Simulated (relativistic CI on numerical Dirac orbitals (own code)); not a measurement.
What each ingredient does to the levels of Bh62+

Base calculation: Dirac-Coulomb-Breit CI, separate exchange-only KLI orbitals for each configuration, model QED (radiative potential, 1s self-energy scaled to tabulated hydrogen-like ionisation energies), unscaled Slater integrals.

Configuration list (outside the closed core [Ar] 3d10): 4s2.4p6.4d9, 4s2.4p6.4d8.4f, 4s2.4p5.4d10, 4s2.4p5.4d9.4f, 4s.4p6.4d10, 4s.4p6.4d9.4f, 4s2.4p6.4d8.5s, 4s2.4p6.4d7.4f.5s, 4s2.4p6.4d8.5p, 4s2.4p6.4d8.5d, 4s2.4p5.4d9.5s, 4s2.4p6.4d7.5s2, 4s2.4p6.4d6.4f.5s2, 4s2.4p5.4d7.4f.5s2, 4s.4p6.4d7.4f.5s2. Double excitations out of closed p, d and f shells are left out; levels of such configurations are missing from the list, as are those of other unlisted configurations, and high levels can miss mixing partners.

The lowest level and the first level of each name with at least 55 % of one term (blank where a level has no safe partner in the second run):

| Level | Base (eV) | Shift (eV) |
| --- | --- | --- |
| 4s2.4p6.4d9 2D_5/2 | 0.000 | 0.000 |
| 4s2.4p6.4d9 2D_3/2 | 120.189 | -0.423 |
| 4s2.4p6.4d8.4f 4I°_15/2 | 391.300 | -2.079 |
| 4s2.4p6.4d8.4f 4H°_13/2 | 395.351 | -2.022 |
| 4s2.4p5.4d10 2P°_3/2 | 442.649 | -1.438 |
| 4s2.4p6.4d8.4f 4F°_3/2 | 467.689 | -2.053 |
| 4s2.4p6.4d8.4f 4I°_11/2 | 475.474 | -2.073 |
| 4s2.4p6.4d8.4f 2K°_13/2 | 479.341 | -2.078 |
| 4s2.4p6.4d8.4f 2I°_11/2 | 494.035 | -2.070 |
| 4s2.4p6.4d8.4f 4I°_13/2 | 511.418 | -2.066 |
| 4s2.4p6.4d8.4f 2K°_15/2 | 515.671 | -2.079 |

At this charge energies of transitions that change n are usually good to better than 1 %, and those within a shell (Δn = 0) to a few per cent.

One thing was changed in a second run, which moved the levels as shown. Which?
A. P86 correlation estimate
B. only the first 3 configurations
C. QED terms removed
D. one mean potential for all configurations
E. Breit term removed

B. Only the first 3 configurations. With fewer configurations the levels that remain lose their mixing partners.

LS names give the leading component of a level, which can be under half, so a name can repeat, a term be missing and a line seem to break the LS rules.

Time and hardware: of two timed runs behind this, the shorter took 0.16 s of wall time and the longer 1.8 s, on one thread of Intel Xeon Platinum 8488C (Sapphire Rapids). The hosts were shared, so the times are rough.
